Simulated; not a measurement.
The numbers below are computed, except where a source is named.
Tl, 81 electrons, occupied as [Xe] 4f14 5d10 6s1 6p1 6d1 (not the ground configuration).

Level of theory: Dirac Kohn-Sham, LDA (Slater exchange, Perdew-Zunger correlation), spin-unpolarised, spherical densities, finite nucleus; open shells are shared between the two j in proportion to 2j + 1; Fermi nuclear charge, rms radius 5.4759 fm (a radial shooting solver on a logarithmic mesh with Libxc functionals).

Energy parts (eV):
total: -551631.81
kinetic: 638453.24
electron-nucleus: -1393180.82
Hartree: 213178.31
exchange-correlation: -10082.54

Orbitals (lengths in bohr, moments of r in powers of bohr):
| orbital | occ. | eigenvalue (eV) | <r^2> | <r> | <1/r> |
|---|---|---|---|---|---|
| 1s1/2 | 2 | -85371.20 | 0.0003695 | 0.01633 | 99.28 |
| 2s1/2 | 2 | -15194.90 | 0.005556 | 0.06812 | 24.51 |
| 2p1/2 | 2 | -14596.30 | 0.003914 | 0.05591 | 24.48 |
| 2p3/2 | 4 | -12533.08 | 0.005097 | 0.06470 | 19.68 |
| 3s1/2 | 2 | -3630.539 | 0.03604 | 0.1772 | 8.989 |
| 3p1/2 | 2 | -3358.542 | 0.03276 | 0.1675 | 8.909 |
| 3p3/2 | 4 | -2899.968 | 0.03913 | 0.1836 | 7.654 |
| 3d3/2 | 4 | -2447.190 | 0.02988 | 0.1595 | 7.556 |
| 3d5/2 | 6 | -2349.162 | 0.03161 | 0.1644 | 7.275 |
| 4s1/2 | 2 | -813.9010 | 0.1735 | 0.3918 | 3.817 |
| 4p1/2 | 2 | -696.4902 | 0.1762 | 0.3932 | 3.710 |
| 4p3/2 | 4 | -584.7441 | 0.2081 | 0.4278 | 3.272 |
| 4d3/2 | 4 | -392.1463 | 0.2173 | 0.4336 | 3.075 |
| 4d5/2 | 6 | -371.2921 | 0.2285 | 0.4447 | 2.975 |
| 5s1/2 | 2 | -136.5663 | 0.8630 | 0.8771 | 1.575 |
| 4f5/2 | 6 | -122.3644 | 0.2595 | 0.4645 | 2.625 |
| 4f7/2 | 8 | -117.7607 | 0.2668 | 0.4711 | 2.587 |
| 5p1/2 | 2 | -96.9486 | 0.9984 | 0.9403 | 1.451 |
| 5p3/2 | 4 | -76.5050 | 1.212 | 1.035 | 1.289 |
| 5d3/2 | 4 | -22.5678 | 2.117 | 1.346 | 0.9808 |
| 5d5/2 | 6 | -20.3209 | 2.294 | 1.399 | 0.9408 |
| 6s1/2 | 1 | -14.4097 | 6.299 | 2.359 | 0.5428 |
| 6p1/2 | 0.333333 | -7.1964 | 10.10 | 2.964 | 0.4285 |
| 6p3/2 | 0.666667 | -5.6582 | 13.01 | 3.362 | 0.3749 |
| 7s1/2 | 0 | -2.0329 | 56.55 | 7.073 | 0.1767 |
| 7p1/2 | 0 | -1.0541 | 102.0 | 9.519 | 0.1306 |
| 7p3/2 | 0 | -0.9118 | 119.3 | 10.31 | 0.1209 |
| 6d3/2 | 0.4 | -0.7373 | 88.32 | 8.667 | 0.1435 |
| 6d5/2 | 0.6 | -0.7130 | 92.39 | 8.881 | 0.1395 |

The highest occupied level is 6d5/2 at -0.713 eV. The configuration is held as typed, so some empty levels lie below it. Summed over all electrons, <r^2> = 148.0 bohr^2, which gives a Langevin (diamagnetic) susceptibility term of -117 x 10^-6 cm^3/mol.

Timing: the run behind this took 0.32 s (wall time) on one thread (processor not recorded).
